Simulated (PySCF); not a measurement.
C3H9Si, SMILES C[Si](C)C (connectivity only; charge and spin as stated), charge +1, multiplicity 1. Atoms are numbered in the order given.

```xyz
13

C     -0.4524     1.7544     0.2576
Si    -0.0002     0.0002    -0.0001
C      1.7363    -0.5372     0.2099
C     -1.2837    -1.2173    -0.4675
H      0.1564     2.3933    -0.4076
H     -0.1887     2.0504     1.2897
H     -1.5188     1.9568     0.0837
H      2.0936    -0.9952    -0.7306
H      1.7836    -1.3344     0.9742
H      2.4117     0.2819     0.4949
H     -1.7576    -0.9024    -1.4153
H     -0.8910    -2.2380    -0.5794
H     -2.0876    -1.2142     0.2910
```
Charge +1, spin multiplicity 1.

Coordinates come from a ωB97X-D3(BJ)/def2-SVP optimisation. The spin state was assumed, not searched. The isomer is the one that the SMILES or the coordinates give; other isomers of the formula were not compared.

Calculation: B3LYP/def2-TZVP (PySCF).

Atomic charges (e):

| atom | IAO | Löwdin | meta-Löwdin | Mulliken |
|---|---|---|---|---|
| C1 | -0.75 | -0.39 | [?] | -0.43 |
| Si2 | 1.39 | 0.69 | [?] | 0.60 |
| C3 | -0.75 | -0.39 | [?] | -0.43 |
| C4 | -0.75 | -0.39 | [?] | -0.43 |
| H5 | 0.21 | 0.17 | [?] | 0.19 |
| H6 | 0.21 | 0.17 | [?] | 0.19 |
| H7 | 0.20 | 0.16 | [?] | 0.18 |
| H8 | 0.21 | 0.17 | [?] | 0.19 |
| H9 | 0.21 | 0.17 | [?] | 0.19 |
| H10 | 0.20 | 0.16 | [?] | 0.18 |
| H11 | 0.21 | 0.17 | [?] | 0.19 |
| H12 | 0.20 | 0.16 | [?] | 0.18 |
| H13 | 0.21 | 0.17 | [?] | 0.19 |

Question: What belongs in the gaps? (Estimate from the structure and the level; the computed values follow.)

Answer: 
- C1, meta-Löwdin: -0.60
- Si2, meta-Löwdin: 1.22
- C3, meta-Löwdin: -0.60
- C4, meta-Löwdin: -0.60
- H5, meta-Löwdin: 0.18
- H6, meta-Löwdin: 0.18
- H7, meta-Löwdin: 0.17
- H8, meta-Löwdin: 0.18
- H9, meta-Löwdin: 0.18
- H10, meta-Löwdin: 0.17
- H11, meta-Löwdin: 0.18
- H12, meta-Löwdin: 0.17
- H13, meta-Löwdin: 0.18

Question: Give the Mayer and Wiberg (Löwdin basis) orders of the bonds. (Estimate from the structure and the level; the computed values follow.)

Answer: 
| bond | Mayer | Wiberg |
|---|---|---|
| C1–Si2 | 1.06 | 1.30 |
| Si2–C3 | 1.06 | 1.30 |
| Si2–C4 | 1.06 | 1.30 |
| C1–H5 | 0.91 | 0.86 |
| C1–H6 | 0.90 | 0.86 |
| C1–H7 | 0.93 | 0.88 |
| C3–H8 | 0.91 | 0.86 |
| C3–H9 | 0.91 | 0.86 |
| C3–H10 | 0.93 | 0.88 |
| C4–H11 | 0.91 | 0.86 |
| C4–H12 | 0.93 | 0.88 |
| C4–H13 | 0.91 | 0.86 |
